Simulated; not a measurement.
Values are calculated unless marked as measured or tabulated.
Problem. All-electron atom: Sg11+ in [Rn] 5f9. Level of theory: scalar-relativistic Kohn-Sham, LDA (Slater exchange, Perdew-Wang correlation), spin-unpolarised, spherical densities, finite nucleus; Fermi nuclear charge, rms radius 5.97 fm (estimated from 0.836 A^(1/3) + 0.57 fm) (a radial shooting solver on a logarithmic mesh with Libxc functionals). Some entries of the table are withheld. Estimate them.

orbital,occ.,eigenvalue (eV),<r^2> (bohr^2)
1s,2,-165784.3,0.0001704
2s,2,-33026.39,0.002496
2p,6,-25801.79,0.002456
3s,2,-8858.418,0.01611
3p,6,-6913.080,(1)
3d,10,-5586.435,0.01569
4s,2,-2590.118,0.07232
4p,6,-1958.364,0.08875
4d,10,-1453.030,0.09562
4f,14,-962.5751,0.08792
5s,2,(2),0.2833
5p,6,-569.7483,0.3694
5d,10,-388.0627,(3)
6s,2,-267.2463,(4)
5f,9,-217.5754,0.6912
6p,6,-205.3554,1.552

Solution. 
(1) 3p <r^2> (bohr^2): 0.01854
(2) 5s eigenvalue (eV): -779.0479
(3) 5d <r^2> (bohr^2): 0.4740
(4) 6s <r^2> (bohr^2): 1.121

Run time: the run behind this took 0.16 s of wall time on one thread (processor not recorded).
